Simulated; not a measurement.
**Nudged elastic band run: C2H8B2ClN**

The input (input.yaml):

```yaml
crystal:
  periodic: [false, false, false]
  atoms:
    - { symbol: C, position_ang: [-0.329565, 0.10478, 1.770602] }
    - { symbol: B, position_ang: [0.036626, -0.277182, 0.282582] }
    - { symbol: C, position_ang: [0.94845, -1.535091, 0.000984] }
    - { symbol: B, position_ang: [-0.632675, 0.601791, -1.017706] }
    - { symbol: "N", position_ang: [-0.146033, 1.722587, -1.70329] }
    - { symbol: Cl, position_ang: [-2.228588, -0.05916, -1.568746] }
    - { symbol: H, position_ang: [0.300054, -0.372869, 2.550392] }
    - { symbol: H, position_ang: [-1.364934, -0.294122, 1.909686] }
    - { symbol: H, position_ang: [-0.415067, 1.19349, 1.968394] }
    - { symbol: H, position_ang: [1.984517, -1.117136, -0.063656] }
    - { symbol: H, position_ang: [0.771087, -2.045131, -0.967307] }
    - { symbol: H, position_ang: [0.973374, -2.282417, 0.822138] }
    - { symbol: H, position_ang: [-0.648404, 2.154835, -2.481747] }
    - { symbol: H, position_ang: [0.738057, 2.176424, -1.473428] }
basis:
  gaussian: { orbitals: def2-SVP }
hamiltonian:
  xc: pbe
neb:
  order_check: false
  images: 7
  f_tol: 0.05
  max_iterations: 10
  final_atoms:
    - { symbol: C, position_ang: [-0.46987932, 0.03020376, 1.74199373] }
    - { symbol: B, position_ang: [0.12126353, -0.22813876, 0.30095676] }
    - { symbol: C, position_ang: [0.80917829, -1.6116302, -0.02426286] }
    - { symbol: B, position_ang: [0.11086597, 1.01984785, -0.86257949] }
    - { symbol: "N", position_ang: [-0.83579165, 1.33588423, -1.84551762] }
    - { symbol: Cl, position_ang: [1.57534116, 2.08365338, -0.77061354] }
    - { symbol: H, position_ang: [-0.05344618, -0.62127439, 2.53903436] }
    - { symbol: H, position_ang: [-1.54972254, -0.24882251, 1.65123206] }
    - { symbol: H, position_ang: [-0.46199945, 1.08680534, 2.07646201] }
    - { symbol: H, position_ang: [1.90301656, -1.39975949, 0.06163975] }
    - { symbol: H, position_ang: [0.66950154, -1.97333835, -1.0634601] }
    - { symbol: H, position_ang: [0.58950403, -2.42921573, 0.69346646] }
    - { symbol: H, position_ang: [-1.69107656, 0.79864944, -1.98649577] }
    - { symbol: H, position_ang: [-0.72985638, 2.12793442, -2.48295775] }
  initial_path:
    images:
      - { positions_ang: [[-0.329565, 0.10478, 1.770602], [0.036626, -0.277182, 0.282582], [0.94845, -1.535091, 0.000984], [-0.632675, 0.601791, -1.017706], [-0.146033, 1.722587, -1.70329], [-2.228588, -0.05916, -1.568746], [0.300054, -0.372869, 2.550392], [-1.364934, -0.294122, 1.909686], [-0.415067, 1.19349, 1.968394], [1.984517, -1.117136, -0.063656], [0.771087, -2.045131, -0.967307], [0.973374, -2.282417, 0.822138], [-0.648404, 2.154835, -2.481747], [0.738057, 2.176424, -1.473428]] }
      - { positions_ang: [[-0.41199777, -0.00311837, 1.77853712], [0.01655355, -0.24826909, 0.29826756], [0.99845778, -1.42512975, -0.0183207], [-0.6124358, 0.69342378, -0.9507615], [-0.11106583, 1.56432712, -1.81466499], [-2.18109826, 0.47249571, -1.24727645], [0.1813778, -0.54592986, 2.51070167], [-1.45845573, -0.35237548, 1.85066542], [-0.46435343, 1.07217646, 2.06674679], [2.00490287, -0.95545081, -0.11905201], [0.8013456, -1.95956543, -0.95731931], [1.09632241, -2.1549172, 0.81370009], [-0.60766735, 1.72864875, -2.55568706], [0.73501314, 2.08448319, -1.62663863]] }
      - { positions_ang: [[-0.49443054, -0.11101674, 1.78647224], [-0.00351889, -0.21935619, 0.31395313], [1.04846556, -1.31516851, -0.03762539], [-0.5921966, 0.78505655, -0.88381701], [-0.07609865, 1.40606724, -1.92603998], [-2.13360852, 1.00415141, -0.9258069], [0.0627016, -0.71899072, 2.47101134], [-1.55197747, -0.41062897, 1.79164483], [-0.51363987, 0.95086292, 2.16509957], [2.02528874, -0.79376563, -0.17444801], [0.83160421, -1.87399985, -0.94733162], [1.21927082, -2.0274174, 0.80526219], [-0.56693069, 1.30246251, -2.62962712], [0.73196929, 1.99254237, -1.77984926]] }
      - { positions_ang: [[-0.57686331, -0.21891512, 1.79440736], [-0.02359134, -0.19044328, 0.32963869], [1.09847334, -1.20520726, -0.05693009], [-0.5719574, 0.87668933, -0.81687251], [-0.04113148, 1.24780737, -2.03741496], [-2.08611878, 1.53580712, -0.60433735], [-0.0559746, -0.89205159, 2.43132101], [-1.6454992, -0.46888245, 1.73262425], [-0.5629263, 0.82954938, 2.26345236], [2.04567461, -0.63208044, -0.22984402], [0.86186281, -1.78843428, -0.93734393], [1.34221924, -1.8999176, 0.79682428], [-0.52619404, 0.87627626, -2.70356718], [0.72892543, 1.90060156, -1.93305989]] }
      - { positions_ang: [[-0.65929608, -0.32681349, 1.80234248], [-0.04366378, -0.16153037, 0.34532425], [1.14848112, -1.09524601, -0.07623479], [-0.5517182, 0.96832211, -0.74992802], [-0.0061643, 1.08954749, -2.14878995], [-2.03862904, 2.06746282, -0.28286781], [-0.1746508, -1.06511245, 2.39163068], [-1.73902094, -0.52713593, 1.67360366], [-0.61221273, 0.70823584, 2.36180515], [2.06606048, -0.47039526, -0.28524003], [0.89212142, -1.70286871, -0.92735625], [1.46516765, -1.7724178, 0.78838638], [-0.48545738, 0.45009002, -2.77750723], [0.72588157, 1.80866074, -2.08627053]] }
      - { positions_ang: [[-0.61194189, -0.23755918, 1.78725529], [-0.00243195, -0.17818247, 0.33423238], [1.06365542, -1.22434206, -0.06324181], [-0.38607216, 0.98120355, -0.77809088], [-0.21357114, 1.15113167, -2.07297187], [-1.13513649, 2.07151046, -0.40480424], [-0.14434964, -0.95415293, 2.4284816], [-1.69169634, -0.45755758, 1.66801076], [-0.57465941, 0.80287821, 2.29046936], [2.0252995, -0.70273631, -0.19852008], [0.83646645, -1.77048612, -0.96138221], [1.24625174, -1.93661728, 0.7646564], [-0.78686218, 0.53722987, -2.57975437], [0.36194708, 1.88847916, -2.18544233]] }
      - { positions_ang: [[-0.5645877, -0.14830486, 1.7721681], [0.03879987, -0.19483456, 0.32314051], [0.97882971, -1.35343811, -0.05024882], [-0.22042612, 0.99408498, -0.80625375], [-0.42097797, 1.21271586, -1.99715379], [-0.23164394, 2.0755581, -0.52674068], [-0.11404849, -0.84319342, 2.46533252], [-1.64437174, -0.38797922, 1.66241786], [-0.53710609, 0.89752059, 2.21913358], [1.98453852, -0.93507737, -0.11180014], [0.78081148, -1.83810353, -0.99540817], [1.02733584, -2.10081676, 0.74092642], [-1.08826697, 0.62436973, -2.3820015], [-0.00198741, 1.96829758, -2.28461414]] }
      - { positions_ang: [[-0.51723351, -0.05905055, 1.75708092], [0.0800317, -0.21148666, 0.31204863], [0.894004, -1.48253416, -0.03725584], [-0.05478008, 1.00696642, -0.83441662], [-0.62838481, 1.27430004, -1.92133571], [0.67184861, 2.07960574, -0.64867711], [-0.08374733, -0.73223391, 2.50218344], [-1.59704714, -0.31840087, 1.65682496], [-0.49955277, 0.99216296, 2.14779779], [1.94377754, -1.16741843, -0.02508019], [0.72515651, -1.90572094, -1.02943414], [0.80841994, -2.26501625, 0.71719644], [-1.38967176, 0.71150959, -2.18424864], [-0.36592189, 2.048116, -2.38378595]] }
      - { positions_ang: [[-0.46987932, 0.03020376, 1.74199373], [0.12126353, -0.22813876, 0.30095676], [0.80917829, -1.6116302, -0.02426286], [0.11086597, 1.01984785, -0.86257949], [-0.83579165, 1.33588423, -1.84551762], [1.57534116, 2.08365338, -0.77061354], [-0.05344618, -0.62127439, 2.53903436], [-1.54972254, -0.24882251, 1.65123206], [-0.46199945, 1.08680534, 2.07646201], [1.90301656, -1.39975949, 0.06163975], [0.66950154, -1.97333835, -1.0634601], [0.58950403, -2.42921573, 0.69346646], [-1.69107656, 0.79864944, -1.98649577], [-0.72985638, 2.12793442, -2.48295775]] }
```

Launched with:

```bash
$ dft run input.yaml --threads 2 --pin off --max-ram 3072MiB --backend cpu --events-out ev --progress --plain --runs-dir out
```

Output, in part (warnings, iteration lines):

```
NEB end point (image 0): max|allowed force component| = 1.481e-2 eV/Å (the criterion of neb.relax_end_points is 1.000e-2)
NEB end point (image 8): max|allowed force component| = 1.755e-2 eV/Å (the criterion of neb.relax_end_points is 1.000e-2)
NEB iter   1: max|band force component| = 9.193e1 eV/Å  barrier→ = 24.7025 eV  barrier← = 24.7025 eV  Δτ_max = 0.1993 Å  (258 SCF iters)
NEB iter   2: max|band force component| = 2.722e1 eV/Å  barrier→ = 7.0602 eV  barrier← = 7.0603 eV  Δτ_max = 0.1993 Å  (234 SCF iters)
NEB iter   3: max|band force component| = 1.529e1 eV/Å  barrier→ = 3.2329 eV  barrier← = 3.2329 eV  Δτ_max = 0.1995 Å  (227 SCF iters)
NEB iter   4: max|band force component| = 6.377e0 eV/Å  barrier→ = 1.1328 eV  barrier← = 1.1328 eV  Δτ_max = 0.2000 Å  (229 SCF iters)
NEB iter   5: max|band force component| = 2.624e0 eV/Å  barrier→ = 0.9605 eV  barrier← = 0.9605 eV  Δτ_max = 0.2000 Å  (217 SCF iters)
NEB iter   6: max|band force component| = 9.458e-1 eV/Å  barrier→ = 0.7975 eV  barrier← = 0.7975 eV  Δτ_max = 0.1980 Å  (213 SCF iters)
NEB iter   7: max|band force component| = 7.139e-1 eV/Å  barrier→ = 0.8676 eV  barrier← = 0.8676 eV  Δτ_max = 0.1980 Å  (204 SCF iters)
NEB iter   8: max|band force component| = 5.324e-1 eV/Å  barrier→ = 0.8111 eV  barrier← = 0.8111 eV  Δτ_max = 0.1776 Å  (203 SCF iters)
NEB iter   9: max|band force component| = 6.666e-1 eV/Å  barrier→ = 0.7051 eV  barrier← = 0.7052 eV  CI = image 3  Δτ_max = 0.1991 Å  (203 SCF iters)
NEB iter  10: max|band force component| = 5.127e-1 eV/Å  barrier→ = 1.0231 eV  barrier← = 1.0231 eV  CI = image 3  Δτ_max = 0.1966 Å  (209 SCF iters)
Error: NEB band did not converge after 10 iterations: max|band force component| = 5.13e-1 eV/Å (threshold 5.0e-2); raise `neb.max_iterations` in a new run, which can start from the last band evaluated (`neb.initial_path`, with `crystal.atoms` and `neb.final_atoms` set to its first and last images), …
```

The run ended unconverged. The band didn't meet its force threshold, so its energies are provisional: the largest band force was still 0.51 eV/Å, and over the last iterations the top moved between 0.71 and 1.02 eV.

Final band (atoms are numbered from 1 in the order of the input):

| image | path coordinate (Å) | energy (eV) | height of N5 over the plane of its neighbours (Å) |
| --- | --- | --- | --- |
| 0 | 0.00 | 0.00 | 0.00 |
| 1 | 1.59 | 0.03 | 0.00 |
| 2 | 3.18 | 0.03 | 0.01 |
| 3 | 4.78 | 1.02 | 0.14 |
| 4 | 6.25 | 0.40 | 0.06 |
| 5 | 7.72 | 0.04 | -0.01 |
| 6 | 9.20 | 0.04 | 0.00 |
| 7 | 10.67 | 0.01 | 0.00 |
| 8 | 12.15 | 0.00 | 0.00 |

Run time: 100 s on 2 threads of Intel(R) Xeon(R) 6975P-C (Granite Rapids) (shared host), peak memory 0.32 GiB.
